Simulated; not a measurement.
Calculated with an electronic-structure code (gas phase, PBE0-D4/def2-TZVP geometries, no zero-point term in ΔE). CCSD(T)/CBS adds triple-zeta CCSD(T) − MP2 to the extrapolated MP2 energy (def2 sets, frozen cores). This one scheme is used for every species. Each species was taken in one conformer, which may not be the lowest.

`C[SiH2]C=C(F)F` + `C#C[SiH2]F` → `C#C[SiH2][SiH2]C` + `FC=C(F)F`  (formal exchange of groups at the Si–C bond)

| species | CCSD(T)/CBS(def2) energy (Eh) |
| --- | --- |
| `C[SiH2]C=C(F)F` | -606.41343 |
| `C#C[SiH2]F` | -466.78369 |
| `C#C[SiH2][SiH2]C` | -697.07765 |
| `FC=C(F)F` | -376.01861 |

Problem. Work out ΔE.

Solution. ΔE = (-697.07765) + (-376.01861) − (-606.41343) − (-466.78369) = 0.10086 Eh = +63.3 kcal/mol.

Largest T1 diagnostic among the species: 0.013.

From PBE to PBE0 (25 % exact exchange), in def2-TZVPP and without D4, ΔE moves by +2.6 kcal/mol.

Wall-clock times of runs on species here: PBE0-D4/def2-TZVP vibrational analysis (2 runs), 42 s to 4.4 min each. They ran on 2 threads (processor not recorded). Development build of the program.
